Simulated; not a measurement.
Kinetic energies: the exact non-interacting value of the Kohn-Sham orbitals and orbital-free approximations, in hartree. Species: Cr [Ar] 3d5 4s1; Ge2+ [Ar] 3d10 4s2; Ga+ [Ar] 3d10 4s2; No [Rn] 5f14 7s2; Li2+ 1s1. All-electron calculation, non-relativistic Kohn-Sham, exchange-only LDA, spin-polarised, spherical densities, point nucleus. Program: a radial shooting solver on a logarithmic mesh with Libxc functionals. Every spin shell is full or empty, so the densities are truly spherical. Functionals are evaluated on that one density, not self-consistently.

[
 {"functional": "exact", "Cr": "1040.27", "Ge2+": "2070.17", "Ga+": "1918.90", "No": "32772.3", "Li2+": "4.36812"},
 {"functional": "Thomas-Fermi", "Cr": "970.36", "Ge2+": "1942.1", "Ga+": "1798.6", "No": "31377", "Li2+": "3.9973"},
 {"functional": "von Weizsacker", "Cr": "554.94", "Ge2+": "998.89", "Ga+": "935.50", "No": "10681", "Li2+": "4.3681"},
 {"functional": "TF + vW", "Cr": "1525.3", "Ge2+": "2941.0", "Ga+": "2734.1", "No": "42058", "Li2+": "8.3655"},
 {"functional": "TF + vW/9", "Cr": "1032.0", "Ge2+": "2053.1", "Ga+": "1902.5", "No": "32564", "Li2+": "4.4827"},
 {"functional": "TF + vW/5", "Cr": "1081.3", "Ge2+": "2141.9", "Ga+": "1985.7", "No": "33513", "Li2+": "4.8710"},
 {"functional": "LC94", "Cr": "1039.8", "Ge2+": "2068.9", "Ga+": "1917.2", "No": "32785", "Li2+": "4.4612"},
 {"functional": "APBEK", "Cr": "1040.9", "Ge2+": "2070.6", "Ga+": "1918.8", "No": "32789", "Li2+": "4.4547"},
 {"functional": "revAPBEK", "Cr": "1043.8", "Ge2+": "2075.4", "Ga+": "1923.4", "No": "32829", "Li2+": "4.4936"},
 {"functional": "Perdew 92", "Cr": "1032.1", "Ge2+": "2053.3", "Ga+": "1902.7", "No": "32566", "Li2+": "4.4836"},
 {"functional": "Thakkar", "Cr": "1036.1", "Ge2+": "2059.1", "Ga+": "1908.4", "No": "32497", "Li2+": "4.4701"},
 {"functional": "Pearson", "Cr": "1025.9", "Ge2+": "2045.0", "Ga+": "1894.8", "No": "32522", "Li2+": "4.2617"},
 {"functional": "LKT", "Cr": "1308.4", "Ge2+": "2541.3", "Ga+": "2360.4", "No": "37530", "Li2+": "7.0943"},
 {"functional": "PG1", "Cr": "1254.2", "Ge2+": "2442.9", "Ga+": "2268.2", "No": "36472", "Li2+": "6.7734"},
 {"functional": "DePristo-Kress", "Cr": "1039.2", "Ge2+": "2066.9", "Ga+": "1915.4", "No": "32707", "Li2+": "4.4889"},
 {"functional": "Ernzerhof", "Cr": "1036.8", "Ge2+": "2060.7", "Ga+": "1909.7", "No": "32624", "Li2+": "4.6522"}
]

Timing: 5 timed runs behind this needed 0.05 to 0.32 s of wall time each (median 0.17 s), on one thread of Intel Xeon Platinum 8375C. The hosts were shared with other jobs, which can slow a run.
